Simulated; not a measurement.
An input meant for Cu(NCMe)F (C₂H₃CuFN) (charge 0, singlet; atoms displaced at random, 0.08 Å in each coordinate).

```yaml
crystal:
  periodic: [false, false, false]
  atoms:
    - {symbol: Cu, position_ang: [-0.103358, 0.052091, -2.780980]}
    - {symbol: N, position_ang: [0.040029, -0.092952, -0.980306]}
    - {symbol: C, position_ang: [-0.054603, 0.087263, 0.104132]}
    - {symbol: C, position_ang: [-0.000530, -0.037548, 1.578304]}
    - {symbol: H, position_ang: [0.141325, 0.942622, 2.099485]}
    - {symbol: H, position_ang: [0.670340, -0.963926, 2.012696]}
    - {symbol: H, position_ang: [-0.960286, -0.332726, 1.999628]}
    - {symbol: F, position_ang: [-0.019966, 0.018679, -4.402403]}
basis:
  gaussian: {orbitals: def2-TZVP}
magnetization: {spin_polarized: true, initial_magnetization: 1}
hamiltonian: {xc: {name: wPBEh}}
scf: {lower_state_search: off}
```

```sh
$ dft run in.yaml --threads 4 --pin off --events-out ev --progress --plain --max-ram 3916MiB
```

Shortened log:

```
Error: a molecule whose nuclei and cores have a total charge of 60 cannot have a net charge of 0 together with 1 unpaired electrons
```

In this input the number of unpaired electrons doesn't fit the electron count. The program refused the input.

The run behind this (8 atoms in its input) lasted 0.05 s of wall time on 4 threads of Arm Neoverse V2. The host was shared, and the program was a development build.
